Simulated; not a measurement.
Reactions of Cl3HHfSe (`[Cl][Hf]([Cl])([Cl])[SeH]`).

Program: an electronic-structure code. Geometries: PBE0-D4/def2-TZVP. ΔE: electronic, gas phase. CCSD(T)/CBS is the MP2 limit (def2-TZVPP, def2-QZVPP) plus CCSD(T) − MP2 in def2-TZVPP, frozen cores. This one scheme is used for every species. DFT in def2-TZVPP. Elements past krypton have def2 core potentials. For Ga, Ge, Hf, Se outer-core shells are correlated without core-valence functions, which leaves a few kJ/mol of doubt a bond. Scalar relativity is left out up to krypton. Each species was taken in one conformer, which may not be the lowest.

```tsv
reaction	CCSD(T)/CBS(def2) (eV)
`[Cl][Hf]([Cl])([Cl])[SeH]` + `O[SiH3]` → `[SiH3][O][Hf]([Cl])([Cl])[Cl]` + H₂Se	-0.70
`[Cl][Hf]([Cl])([Cl])[SeH]` + `CC(C)N` → `CC(C)[NH][Hf]([Cl])([Cl])[Cl]` + H₂Se	0.14
`[Cl][Hf]([Cl])([Cl])[SeH]` + HCl → `[Cl][Hf]([Cl])([Cl])[Cl]` + H₂Se	-0.60
`[Cl][Hf]([Cl])([Cl])[SeH]` + `O[SiH2][S][GeH3]` → `[OH][Hf]([Cl])([Cl])[SeH]` + `Cl[SiH2][S][GeH3]`	0.21
`[Cl][Hf]([Cl])([Cl])[SeH]` + `N=C([SiH3])S` → `N=C([SiH3])[SeH]` + `[SH][Hf]([Cl])([Cl])[Cl]`	0.10
`[Cl][Hf]([Cl])([Cl])[SeH]` + `CC(O)CF` → `[OH][Hf]([Cl])([Cl])[SeH]` + `CC(Cl)CF`	?
`[Cl][Hf]([Cl])([Cl])[SeH]` + `C[O][GaH][O]C` → `C[O][Hf]([Cl])([Cl])[Cl]` + `C[O][GaH][SeH]`	?
`[Cl][Hf]([Cl])([Cl])[SeH]` + `CC(=N)S` → `CC(=N)[SeH]` + `[SH][Hf]([Cl])([Cl])[Cl]`	?
`[Cl][Hf]([Cl])([Cl])[SeH]` + `O[SiH]([SiH3])S` → `[SH][Hf]([Cl])([Cl])[Cl]` + `O[SiH]([SiH3])[SeH]`	0.02
`[Cl][Hf]([Cl])([Cl])[SeH]` + `C[O][GeH]([F])[F]` → `[F][GeH]([F])[SeH]` + `C[O][Hf]([Cl])([Cl])[Cl]`	-0.67
```

Fill in the missing values. (An estimate is asked.)

The program gave: `[Cl][Hf]([Cl])([Cl])[SeH]` + `CC(O)CF` → `[OH][Hf]([Cl])([Cl])[SeH]` + `CC(Cl)CF`: +0.01 eV; `[Cl][Hf]([Cl])([Cl])[SeH]` + `C[O][GaH][O]C` → `C[O][Hf]([Cl])([Cl])[Cl]` + `C[O][GaH][SeH]`: -1.10 eV; `[Cl][Hf]([Cl])([Cl])[SeH]` + `CC(=N)S` → `CC(=N)[SeH]` + `[SH][Hf]([Cl])([Cl])[Cl]`: +0.09 eV.

Largest T1 diagnostic: 0.014, for `C[O][GaH][O]C`.

Wall-clock times of runs on species here (2 to 16 atoms): PBE0-D4/def2-TZVPP single point (25 runs), 0.2 to 13 s each on 2 to 5 threads, plus one NVIDIA H100 GPU for 2 of the runs; PBE0-D4/def2-TZVP vibrational analysis (20 runs), 1.5 s to 3.9 min each on 2 to 5 threads, plus one NVIDIA H100 GPU for 2 of the runs. They ran on various AMD EPYC, Arm Neoverse and Intel Xeon processors (where recorded). Some hosts and some GPUs were shared, so the times are rough. The program was a development build.
